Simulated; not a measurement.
A nudged elastic band was laid between two geometries of GeH4O + H2 (8 atoms, charge 0, multiplicity 1).

These are results of an electronic-structure code, RKS B3LYP-D4/def2-SVP, not measurements.

* movable images: 9
* climbing image: yes
* spring: 5.0 eV/Å²
* optimiser: quadratic models (default)
* start path: through a guess of the saddle point
* force threshold: 0.05 eV/Å
* iteration limit: 60
* end points: relaxed

First end point:

```xyz
8
Properties=species:S:1:pos:R:3
Ge -0.321 0.486 -0.238
O 0.153 -0.058 1.408
H -0.604 -0.315 1.952
H 1.007 0.874 -0.901
H -1.272 1.701 -0.138
H -1.020 -0.663 -1.003
H 1.568 -2.798 2.126
H 1.296 -2.112 1.932
```

Last end point:

```xyz
8
Properties=species:S:1:pos:R:3
Ge 0.370 0.106 -0.419
O -0.543 -0.780 2.522
H -0.926 -1.574 2.122
H 0.865 0.450 -1.841
H 0.215 1.399 0.392
H -0.973 -0.636 -0.538
H 1.417 -0.820 0.232
H 0.380 -1.029 2.668
```

Question: Which bonds break or form, and what moves?

Answer: Bonds broken: Ge1–O2, H7–H8. Bonds formed: Ge1–H7, O2–H8. GeH4O + H2 becomes GeH4 + H2O.

Question: What energy profile does the band end with?

Answer: It converged. The highest image is number 5 of 0 to 10, 183.3 kJ/mol above the first end and 189.4 kJ/mol above the last; the last end lies 6.1 kJ/mol below the first. The profile has 2 maxima (images 5, 8) with wells between them (image 7): this band takes more than one step, which may be the mechanism or a detour left from its start path. Neighbouring images differ by up to 1.8 eV, so the band resolves the path poorly. A vibrational analysis at the climbing image gives one clearly imaginary mode, 1369i cm⁻¹: a first-order saddle point. The orbitals stay closed-shell, which can raise the energy where a bond breaks towards radicals; this wasn't checked here.

```json
{"image": "0", "path coordinate (Å)": "0.00", "energy (kJ/mol)": "0.0", "Ge1–O2 (Å)": "1.80", "H7–H8 (Å)": "0.76", "Ge1–H7 (Å)": "4.47"}
{"image": "1", "path coordinate (Å)": "0.68", "energy (kJ/mol)": "0.5", "Ge1–O2 (Å)": "1.80", "H7–H8 (Å)": "0.76", "Ge1–H7 (Å)": "4.09"}
{"image": "2", "path coordinate (Å)": "1.37", "energy (kJ/mol)": "1.8", "Ge1–O2 (Å)": "1.80", "H7–H8 (Å)": "0.76", "Ge1–H7 (Å)": "3.63"}
{"image": "3", "path coordinate (Å)": "2.05", "energy (kJ/mol)": "9.5", "Ge1–O2 (Å)": "1.80", "H7–H8 (Å)": "0.76", "Ge1–H7 (Å)": "2.99"}
{"image": "4", "path coordinate (Å)": "2.74", "energy (kJ/mol)": "62.7", "Ge1–O2 (Å)": "1.84", "H7–H8 (Å)": "0.78", "Ge1–H7 (Å)": "2.39"}
{"image": "5", "path coordinate (Å)": "3.42", "energy (kJ/mol)": "183.3", "Ge1–O2 (Å)": "2.04", "H7–H8 (Å)": "1.10", "Ge1–H7 (Å)": "1.95"}
{"image": "6", "path coordinate (Å)": "4.83", "energy (kJ/mol)": "11.9", "Ge1–O2 (Å)": "3.08", "H7–H8 (Å)": "1.76", "Ge1–H7 (Å)": "1.55"}
{"image": "7", "path coordinate (Å)": "6.24", "energy (kJ/mol)": "-6.1", "Ge1–O2 (Å)": "3.22", "H7–H8 (Å)": "2.75", "Ge1–H7 (Å)": "1.54"}
{"image": "8", "path coordinate (Å)": "7.64", "energy (kJ/mol)": "1.7", "Ge1–O2 (Å)": "3.48", "H7–H8 (Å)": "2.79", "Ge1–H7 (Å)": "1.54"}
{"image": "9", "path coordinate (Å)": "9.05", "energy (kJ/mol)": "0.6", "Ge1–O2 (Å)": "3.45", "H7–H8 (Å)": "2.55", "Ge1–H7 (Å)": "1.54"}
{"image": "10", "path coordinate (Å)": "10.46", "energy (kJ/mol)": "-6.1", "Ge1–O2 (Å)": "3.20", "H7–H8 (Å)": "2.66", "Ge1–H7 (Å)": "1.54"}
```

Question: What is the geometry of the highest image?

Answer: 
```xyz
8
Properties=species:S:1:pos:R:3
Ge 0.050 -0.098 -0.066
O 0.132 -0.172 1.970
H -0.709 -0.247 2.455
H 1.357 0.393 -0.706
H -0.887 1.144 0.078
H -0.764 -1.127 -0.878
H 0.992 -1.627 0.682
H 0.635 -1.151 1.603
```

Time of the run: 8.9 min on 1 thread of Arm Neoverse V2 (shared host), peak memory 0.18 GiB.
